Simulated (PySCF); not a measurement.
C4H5 (SMILES C=[C]C=C), doublet (typed; the unrestricted solution is spin-contaminated), geometry from GFN2-xTB. Base run: HF/6-31G (PySCF).

PySCF was given this input:
```python
from pyscf import gto, scf

mol = gto.M(
    atom='''
C     0.846922    1.666202   -0.087472
C     0.098797    0.626242    0.042347
C    -0.689093   -0.455535    0.180704
C    -0.314503   -1.747230   -0.104834
H     1.478742    2.032736    0.712299
H     0.890577    2.241590   -1.004097
H    -1.695126   -0.277397    0.547122
H     0.671379   -1.971071   -0.469908
H    -0.998312   -2.563934    0.030112
''',
    basis='6-31g',
    charge=0,
    spin=1,
    verbose=4,
)

mf = scf.UHF(mol)
mf.kernel()
```

Each row names what was changed in the base input (with any setting that the change needs).

```
change                    E (Eh)  HOMO (eV)  dipole (D)  <S^2>  core-seconds (rough)                outcome
--------------------  ----------  ---------  ----------  -----  --------------------  ---------------------
base                  -154.24086      -8.66        0.19  1.099                   0.3              converged
functional = b97-1    -155.23691      -4.85        0.13  0.776                     5              converged
functional = lc_wpbe  -155.16818      -7.92        0.10  0.819                    10              converged
functional = r2scan   -155.18832      -4.44        0.10  0.791                     9              converged
functional = m062x    -155.20381      -6.07        0.11  0.780                     7              converged
functional = wb97x_v           -          -           -      -                     -  cut at the time limit
functional = tpss     -155.32136      -4.12        0.12  0.772                    10              converged
functional = scan     -155.20984      -4.49        0.12  0.797                     8              converged
functional = pbe0     -155.09208      -5.25        0.11  0.788                     4              converged
functional = m06l     -155.26622      -4.31        0.15  0.776                     6              converged
functional = b3lyp5   -155.18551      -4.83        0.13  0.778                     6              converged
functional = bp86     -155.28542      -4.09        0.15  0.764                     4              converged
functional = o3lyp    -155.23675      -4.47        0.12  0.774                     4              converged
```

Totals shift with the method and basis; they matter in differences.

Open shells are given as the SCF converged; they aren't shown to be the lowest states, and a large step between rows can be another state.
